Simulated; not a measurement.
Reaction (substitution at a C–C bond): `CC(C)(C)N` + `F[Si](S)(Cl)Cl` → `CS[Si](F)(Cl)Cl` + `CC(C)N`

Computed with an electronic-structure code on PBE0-D4/def2-TZVP structures; ΔE is electronic, products minus reactants. CCSD(T)/CBS adds triple-zeta CCSD(T) − MP2 to the extrapolated MP2 energy (def2 sets, frozen cores). This one scheme is used for every species. Functionals use def2-TZVPP. One conformer a species, not always the lowest.

CCSD(T)/CBS gives +0.20 eV.

Another level gave +0.19 eV. Which?
A. PBE-D4/def2-TZVPP
B. BLYP/def2-TZVPP
C. CCSD(T)/def2-TZVPP
D. ωB97M-V/def2-TZVPP

D. ωB97M-V 0.19, PBE-D4 0.12, CCSD(T)/def2-TZVPP 0.23, BLYP 0.07 eV.

Largest T1 diagnostic among the species: 0.010.

Leaving LDA and LC-ωPBE aside and taking each functional with its dispersion term where it has one, the values, not all of them listed here, spread over 0.10 eV, from BLYP-D4 to B97M-V. LDA lies +0.12 eV from PBE without D4. In def2-TZVPP, CCSD(T) changes the Hartree–Fock value by +0.10 eV (the triples alone add +0.00 eV) and MP2 changes it by +0.10 eV.

CCSD(T)/CBS has its own doubt, a few kJ/mol and more with outer-core shells, so smaller differences from it don't rank the levels.

Wall-clock times of runs on species here (6 to 16 atoms): BLYP-D4/def2-TZVPP single point (4 runs), 1.8 to 6.5 s each on 2 to 4 threads; PBE0-D4/def2-TZVP vibrational analysis (3 runs), 1.7 to 5.1 min each on 4 threads. The processor was Arm Neoverse V2 (where recorded). Some hosts were shared, and the program was a development build.
